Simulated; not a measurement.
The B1–H2 bond of BH6N (SMILES B.N) is stretched (multiplicity 1, the rest rigid).
Geometry at rest (charge 0, multiplicity 1):
```xyz
8

B      0.241     0.716     0.541
H      1.061     0.267     1.307
H      0.690     1.543    -0.217
H     -0.785     1.060     1.079
N     -0.189    -0.561    -0.424
H     -0.582    -1.318     0.128
H      0.617    -0.925    -0.925
H     -0.883    -0.280    -1.110
```

Correlated levels freeze the cores.

Run with an electronic-structure code. Each number belongs to the level named beside it.

FIC-MRCISD+Q on CASSCF(2,2)/cc-pVTZ, total energies (hartree):

```csv
R (Å),CASSCF,MRCISD,weight c² of the reference
1.208,-82.666041,-83.018828,0.90411
2.114,-82.585430,-82.927465,0.90456
3.866,-82.516096,-82.852004,0.90624
```

Problem. Add the Davidson correction (E_MRCISD − E_CASSCF)(1 − c²)/c² and give the energies above the first point at the three levels.

Solution. 
Corrections (hartree): -0.037416, -0.036089, -0.034755. Above the first point (kcal/mol):
- R = 2.114 Å: CASSCF 50.6, MRCISD 57.3, with the correction 58.2
- R = 3.866 Å: CASSCF 94.1, MRCISD 104.7, with the correction 106.4
